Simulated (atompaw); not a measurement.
Pseudopotential generation for silver: PAW (atompaw), PBE, non-relativistic.

Ag, PAW, made with atompaw 4.2.0.5 (PBE, non-relativistic). Core [Ar] 3d10, reference 4s2 4p6 4d10 5s1 5p0. Waves: 4s (bound); 5s (bound); 4p (bound); 5p (bound, empty); 4d (bound); 4d channel at 0.9 Ry. Local part: troulliermartins scheme with l = 3 at 0.5 Ry, radius 2.10 bohr. Core correction: smooth core density matched at 1.45 bohr. Augmentation charge: sinc compensation charge, radius 1.80 bohr; PAW radius 2.15 bohr; waves and projectors: bloechl.

Task: Estimate the cutoffs (Ry, on a coarse ladder) from which the occupation-weighted sum of valence levels, in a spherical-Bessel basis at the reference potential, stays within 10 and 1 mRy of its value at 400 Ry.

Result: 50 Ry and 80 Ry.

Task: Does the potential have ghost states?

Result: No extra level below or beside the all-electron valence levels (s, p, d, f tested).

Task: Is the overlap operator S = 1 + Σ q|β⟩⟨β| positive definite (Bessel basis up to 400 Ry)?

Result: Yes: its lowest eigenvalue is 0.54 (s channel).

Run time: the atompaw run behind this took 0.48 s of wall time on one thread (processor not recorded).
